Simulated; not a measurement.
A structure relaxed at PBE-D4/def2-SVP, charge 0, singlet:

```xyz
38

C     0.8263   -0.7392    2.5879
C     0.6925   -2.1545    2.5093
C    -0.6564   -2.5078    2.8241
C    -1.3702   -1.2941    3.1259
C    -0.4526   -0.1957    2.9652
C    -0.0304    0.1664   -2.4345
C    -1.5060    0.0875   -2.8232
C    -0.2881    2.2301   -0.3577
C     0.3678    3.3154   -1.2137
C     2.1010    0.6514   -0.4925
C     2.9546   -0.6138   -0.5343
C    -2.2998    0.0882    0.6245
C    -2.3204   -2.2474    0.2141
Cl    0.3370   -2.6559   -0.7155
Mo   -0.8448   -1.1646    0.9225
O    -3.2135    0.8169    0.4789
O    -3.2186   -2.8951   -0.1588
P     0.2487    0.4642   -0.6271
H     1.7480   -0.1702    2.4192
H     1.4711   -2.8551    2.1851
H    -1.0613   -3.5262    2.8577
H    -2.4103   -1.2235    3.4658
H    -0.6712    0.8601    3.1662
H     0.5063    0.9643   -2.9921
H     0.4759   -0.7975   -2.6433
H    -2.0550    1.0250   -2.5973
H    -1.6084   -0.1061   -3.9101
H    -2.0070   -0.7382   -2.2802
H    -0.1247    2.4204    0.7255
H    -1.3884    2.2392   -0.4922
H     1.4586    3.3979   -1.0341
H     0.2161    3.1371   -2.2981
H    -0.0767    4.3050   -0.9828
H     2.4011    1.3485   -1.3043
H     2.2619    1.2031    0.4598
H     2.8487   -1.1522   -1.4953
H     4.0246   -0.3519   -0.4003
H     2.6636   -1.3315    0.2555
```

Give its formula, name or SMILES.

cis-MoCpCl(PEt3)(CO)2 (C13H20ClMoO2P).

Summarise the bond lengths by kind (pairs closer than 1.2 times the sum of covalent radii, bridged metal pairs left out).

8 × C–C 1.42 to 1.53 Å; 7 × C–Mo 1.94 to 2.42 Å; 3 × C–P 1.85 to 1.87 Å; 2 × C–O 1.17 to 1.18 Å; 1 × Cl–Mo 2.51 Å; 1 × Mo–P 2.50 Å; 20 × C–H 1.10 to 1.11 Å. The metal has 9 neighbours: C 2.40 Å, C 2.42 Å, C 2.34 Å, C 2.27 Å, C 2.29 Å, C 1.94 Å, C 1.96 Å, Cl 2.51 Å, P 2.50 Å.

In the def2 sets Mo takes a core potential; there is no spin–orbit coupling.

The PBE-D4/def2-SVP relaxation behind this (38 atoms in its input) took 40 s (wall time) on one NVIDIA H100 GPU, with 2 threads of AMD EPYC 7R13. Command: `dft run in.yaml --threads 2 --pin off --events-out ev --progress --plain --max-ram 22528MiB --backend cuda --devices 0, --max-vram 18GiB`. The host and GPU were shared, so the time is rough. The program was a development build.
